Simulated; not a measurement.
Stepwise reaction of `C[O][Sc]([NH2])[NH2]` with water, as a gas-phase model of exchange steps in deposition or etching. ΔE in kJ/mol.

Program: an electronic-structure code. Geometries: PBE0-D4/def2-TZVP. ΔE: electronic, gas phase. CCSD(T)/CBS adds triple-zeta CCSD(T) − MP2 to the extrapolated MP2 energy (def2 sets, frozen cores). This one scheme is used for every species. DFT in def2-TZVPP. B3LYP here is the variant with VWN-RPA as its local correlation; programs differ in this. For Sc outer-core shells are correlated without core-valence functions, which leaves a few kJ/mol of doubt a bond. Scalar relativity is left out up to krypton. One conformer a species, not always the lowest.

```json
{"step": "2", "reaction": "`C[O][Sc]([NH2])[OH]` + H₂O → `C[O][Sc]([OH])[OH]` + NH₃", "PBE-D4": "-65.2", "B3LYP-D4": "-68.7", "ωB97M-V": "-69.1", "CCSD(T)/CBS": "-67.1"}
```

(1) Give the row of step 1, `C[O][Sc]([NH2])[NH2]` + H₂O → `C[O][Sc]([NH2])[OH]` + NH₃. (Best estimate.)

(2) By hand: ΔE of the 2 steps together at CCSD(T)/CBS.

Results:

(1) The calculation gave: 
```
step                                                    reaction  PBE-D4  B3LYP-D4  ωB97M-V  CCSD(T)/CBS
   1  `C[O][Sc]([NH2])[NH2]` + H₂O → `C[O][Sc]([NH2])[OH]` + NH₃   -74.9     -77.4    -77.5        -75.0
```

(2) (-75.0) + (-67.1) = -142.1 kJ/mol, or -71.0 kJ/mol a step.

In ΔE each step is higher than the one before. All are downhill at CCSD(T)/CBS. PBE-D4 differs from CCSD(T)/CBS by 0.1 to 1.9 kJ/mol a step. Only this route is followed, and other bonds may react first. Isolated molecules leave out the surface, adducts and barriers. Largest T1 diagnostic: 0.016.

Wall times of runs on species here (3 to 12 atoms): PBE-D4/def2-TZVPP single point (5 runs), 0.25 to 3.2 s each on 2 to 4 threads, plus one NVIDIA H100 GPU for one of the runs; PBE0-D4/def2-TZVP vibrational analysis (5 runs), 0.8 s to 3.5 min each on 2 to 4 threads, plus one NVIDIA H100 GPU for one of the runs. They ran on various AMD EPYC and Arm Neoverse processors (where recorded). Some hosts and some GPUs were shared, and the program was a development build.
